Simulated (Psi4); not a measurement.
CHOS, charge +1, singlet, geometry from GFN2-xTB.

Input for Psi4:
```
memory 2 GB

molecule {
1 1
  O    -0.34180530    0.10102109   -1.68704513
  C    -0.13121664    0.04098022   -0.58326032
  S     0.27585043   -0.09473859    0.97470948
  H    -0.89186473    0.46176743    1.40057134
}

set basis 6-31g

energy('b3lyp')
print_variables()
```

Question: What does this run give for the number of basis functions, total energy, nuclear repulsion energy?

Answer: 
| Property | Result |
|---|---|
| number of basis functions | 33 |
| total energy | -511.6771 Eh |
| nuclear repulsion energy | 87.7584 Eh |
